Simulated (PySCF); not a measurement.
Cartesian coordinates in Å; atom numbers follow the order of the lines, from 1:
```xyz
14

In   -0.5278   -1.0843   -2.3821
O    -0.4829   -0.9196   -0.0123
C    -0.0221   -0.0194    0.6741
C    -0.0770   -0.1129    2.1655
C     0.6041    1.1901    0.0521
H     0.9399   -0.0299    2.5815
H    -0.6494    0.7395    2.5661
H    -0.5382   -1.0580    2.4752
H    -0.1211    1.6513   -0.6376
H     1.4523    0.8643   -0.5723
H     0.9458    1.9269    0.7892
H     1.2076   -0.9645   -2.5532
H    -1.4306    0.3931   -2.6187
H    -1.3198   -2.6204   -2.4843
```

All values are calculated (PySCF 2.14.0 with density-fitted response routines): PBE0-D3(BJ)/def2-SVP geometry, shielding tensors at KT2/pcSseg-1 (def2-TZVP on In) (GIAO). Averaged over atoms made equivalent by symmetry, fast rotation or ring inversion, one conformer, isolated molecule, scalar relativity only through the core potential.

Scale: TMS for 13C (σ = 183.22 ppm), 1H (σ = 31.18 ppm); H2O for 17O (σ = 330.66 ppm) (reference shieldings calculated alike).

```csv
atoms,nucleus,count,δ (ppm)
C3,13C,1,?
O2,17O,1,544.4
C4/C5,13C,2,30.8
H12/H13/H14,1H,3,5.62
H6/H7/H8/H9/H10/H11,1H,6,?
```

Q: Fill in the missing shifts.

A: 
- C3: 210.0 ppm, carbon bonded to 2 C, O
- H6/H7/H8/H9/H10/H11: 2.37 ppm, hydrogen on a carbon bonded to C

In is described by an effective core potential, so it has no shielding of its own here; spin–orbit effects on the atoms bonded to it, which can be large, are absent, and the values of these neighbours are rough. Shifts are as computed, not scaled to solution data. Of 1309 compounds with measured shifts, 239 miss one by over three times the rms of a fit or turn the order of signals round; such compounds aren't used in these exercises. Unscaled 17O shifts of doubly bonded oxygen tend to come out too high, by tens of ppm or more. Experimental scales use liquid or dissolved standards, which lie at an offset from isolated H2O (liquid H2O: subtract about 36 ppm).

The KT2/pcSseg-1 In:def2-TZVP NMR shielding run behind this (14 atoms in its input) needed 28 s of wall time on one thread of Arm Neoverse V1, with a peak memory of 0.92 GiB. The host was shared with other jobs, which can slow a run.
